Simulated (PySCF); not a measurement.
Isomers C3H11NO2Si2:

A. `[SiH2](N(C(C)=O)C)O[SiH3]`
B. `C(=C\O[SiH2]OC)/[SiH2]N`
C. SMILES COCC(=O)N[SiH2][SiH3]

Spectrum 1. ¹³C{¹H} NMR (computed): δ 181.2 (C), 31.9 (CH3), 20.9 (CH3).

Spectrum 2. ¹³C{¹H} NMR (computed): δ 179.9 (C), 76.8 (CH2), 60.3 (CH3).

Spectrum 3. ¹³C{¹H} NMR (computed): δ 159.8 (CH), 106.2 (CH), 50.7 (CH3).

Level of theory: shieldings: GIAO PBE0/pcSseg-1, structure optimised with GFN2-xTB, in PySCF (a single conformation, in vacuum, rapidly exchanging positions averaged, relativity neglected).

Referencing at the same level of theory: TMS for ¹³C. Acid and N–H amide carbonyl carbons lie up to 10 ppm further downfield in solution (hydrogen bonding). Shifts are as computed. Against solution values, carbons near 30 ppm lie about +3 ppm off and those near 130 ppm about +5 ppm. Of 1211 compounds with measured shifts, 218 miss one by over three times the rms of a fit or turn the order of signals round; such compounds aren't used in these exercises.

Q: Which spectrum belongs to which compound?

A: 1–A, 2–C, 3–B.

- Spectrum 1 (A): 3 ¹³C signals; δC 181.2 is an amide carbonyl carbon; δC 31.9 is a methyl carbon bonded to N.
- Spectrum 2 (C): 3 ¹³C signals; δC 179.9 is an amide carbonyl carbon; δC 76.8 is an sp3 CH2 bonded to O, α to a carbonyl.
- Spectrum 3 (B): 3 ¹³C signals; δC 159.8 is an alkene carbon bearing oxygen; δC 106.2 is a β carbon of an enol-ether or enamine type C=C.

Time and hardware: 3 timed runs behind this (PBE0/pcSseg-1 NMR shielding; inputs of 19 atoms) took 37 to 65 s of wall time each, on one thread of Arm Neoverse N1 or Arm Neoverse V1. The hosts were shared with other jobs.
